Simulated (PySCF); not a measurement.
**Dipole moment and polarisability of (Cl2In-mu-NHMe)2**

Species: (Cl2In-mu-NHMe)2, C2H8Cl4In2N2.
Structure used (PBE0-D3(BJ)/def2-SVP), in Å, numbered top down from 1:
```
atom  x, y, z in Å
In1   -1.2878    0.3873   -0.9888
Cl2   -1.7741    2.2673   -2.3012
Cl3   -2.5972   -1.5295   -0.6915
N4     0.7883   -0.2293   -1.3528
C5     1.0411   -1.6376   -1.6819
In6    1.4652    0.4944    0.6103
Cl7    2.7657    2.4154    0.2885
Cl8    2.0088   -1.3302    1.9773
N9    -0.6165    1.0882    0.9820
C10   -1.2859    0.5338    2.1650
H11    1.1872    0.3726   -2.0765
H12    0.5782   -1.9186   -2.6411
H13    2.1202   -1.8498   -1.7431
H14    0.6159   -2.2858   -0.9030
H15   -0.6734    2.1088    0.9971
H16   -1.2318   -0.5634    2.1452
H17   -0.8100    0.8775    3.0969
H18   -2.3504    0.8158    2.1951
```

Level: PBE0/def2-SVPD (PySCF), static field, nuclei fixed, core orbitals frozen in the response. The polarisability tensor in these axes (au):

```
x   165.92   5.86  10.81
y     5.86 166.63 -10.32
z    10.81 -10.32 154.14
```

Q: Diagonalise the tensor; give its mean and Δα, where Δα² is half the sum of the squared differences of the eigenvalues.

A: Principal values 142.00, 172.13 and 172.56 au; mean 162.23 au = 24.04 Å³ = 26.75 × 10⁻⁴⁰ C²·m²/J; Δα = 30.35 au (19 % of the mean).

Q: What is the dipole moment, and where does it point?

A: (-0.17, -0.44, 0.08) D, 0.48 D in size, pointing from the negative to the positive side. Measured along this direction, the outermost atoms are Cl7 at the negative end and Cl3 at the positive end.

Q: Molar refractivity from α?

A: Lorentz–Lorenz: R = (4π/3)N_A α = 2.5225 cm³/(mol·Å³) × 24.04 Å³ = 60.6 cm³/mol, in the limit of long wavelengths.

Q: What would n − 1 = 2πNα be for an ideal gas of these molecules at 400 K and 1 atm, electronic part alone?

A: N = p/kT = 1.8347 × 10¹⁹ cm⁻³, so n − 1 = 2π × N × 24.04 × 10⁻²⁴ cm³ = 2771 × 10⁻⁶ at long wavelengths, for an ideal gas.

Q: Find the Langevin capture rate constant for NH4+ (18.034 u) meeting this molecule (429.752 u), k = 2.342 × 10⁻⁹ cm³/s × √(α in Å³ / reduced mass in u).

A: The reduced mass is 17.31 u, so k = 2.76 × 10⁻⁹ cm³/s. The formula leaves out the permanent dipole, which adds to the capture rate.

Q: Form Σ f/ω² (atomic units) for the 10 lowest TDDFT singlets, given as eV and f, and set it beside the mean polarisability, which is this sum over all singlets: 5.10, 0.0000; 5.45, 0.2589; 5.66, 0.0077; 5.68, 0.0022; 5.69, 0.0003; 5.70, 0.0462; 5.79, 0.0022; 5.88, 0.0974; 6.07, 0.0214; 6.13, 0.0118.

A: They add up to 10.54 au, 6.5 % of the 162.23 au; the largest single term is 6.46 au, from the state at 5.45 eV. Terms in order: 0.00, 6.46, 0.18, 0.05, 0.01, 1.05, 0.05, 2.09, 0.43, 0.23 au. Higher excitations give the rest. The strengths listed sum to 0.448.

The structure is a single PBE0-D3(BJ)/def2-SVP conformer in the gas phase; no vibrational or solvent corrections. Atoms past krypton carry effective core potentials; spin–orbit coupling is left out.

The run behind these numbers computed excited states as well. On one thread of an Arm Neoverse V2, shared host with 32 logical CPUs at a one-minute load of 21, this took 2.9 min of wall time (with the writing of density and orbital grids) and 1.6 GiB of memory at its peak.
